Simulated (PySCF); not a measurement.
Continuum solvent and chemical shifts

Numbering as in the mapped SMILES `[CH2:1]=[CH:2][O:3][C:4](=[CH2:5])[CH:6]=[CH2:7]`. Hydrogens are named by the atom that carries them. Ha(C7) is cis to C4; Ha(C1), Ha(C5) are cis to O3; Hb(C7) is trans to C4; Hb(C1), Hb(C5) are trans to O3.

GIAO PBE0/pcSseg-1 in PySCF 2.14 on one PBE0-D3(BJ)/def2-SVP conformer, non-relativistic, equivalent nuclei averaged. Solvents enter as an IEF-PCM continuum (tetrahydrofuran with ε = 7.4, dimethylsulfoxide with ε = 46.8) around the gas-phase geometry. Shifts are referred to TMS computed in the same medium.

In tetrahydrofuran, δ in ppm: C4 164.6, C2 155.4, C6 140.8, C7 124.9, C1 102.3, C5 98.6, H(C2) 6.54, H(C6) 6.36, Ha(C7) 6.04, Hb(C7) 5.64, Ha(C1) 5.16, Hb(C1) 4.83, Hb(C5) 4.61, Ha(C5) 4.57. Dipole moment 1.05 D.

Q: How does each δ change in the more polar medium?

A: 
| atoms | environment | Δδ, dimethylsulfoxide |
| --- | --- | --- |
| C4 | alkene carbon bearing oxygen | 0.0 |
| C2 | alkene carbon bearing oxygen | +0.4 |
| C6 | alkene CH | +0.4 |
| C7 | terminal =CH2 carbon | +0.1 |
| C1 | β carbon of an enol-ether or enamine type C=C | +0.1 |
| C5 | β carbon of an enol-ether or enamine type C=C | +0.7 |
| H(C2) | hydrogen on an alkene carbon bearing oxygen | +0.05 |
| H(C6) | hydrogen on an alkene CH | +0.06 |
| Ha(C7) | hydrogen on a terminal =CH2 carbon | -0.01 |
| Hb(C7) | hydrogen on a terminal =CH2 carbon | +0.04 |
| Ha(C1) | hydrogen on a β carbon of an enol-ether or enamine type C=C | 0.00 |
| Hb(C1) | hydrogen on a β carbon of an enol-ether or enamine type C=C | +0.05 |
| Hb(C5) | hydrogen on a β carbon of an enol-ether or enamine type C=C | +0.07 |
| Ha(C5) | hydrogen on a β carbon of an enol-ether or enamine type C=C | +0.06 |

Changes are relative to tetrahydrofuran. The dipole moment becomes 1.14 D in dimethylsulfoxide.

Q: Which of the listed nuclei move most (in ppm), and what does the model miss? (N and O are left out, as their reference compounds move with the solvent too.)

A: C5 (β carbon of an enol-ether or enamine type C=C, +0.7 ppm) in dimethylsulfoxide. A continuum only polarises the solute; specific hydrogen bonds, the anisotropy of aromatic solvents and changes of geometry or conformer are outside it.

Of two timed runs behind this (PBE0/pcSseg-1 NMR shielding; inputs of 15 atoms), the shorter needed 17 s of wall time and the longer 19 s, on one thread of Intel Xeon Platinum 8488C. The hosts were shared with other jobs.
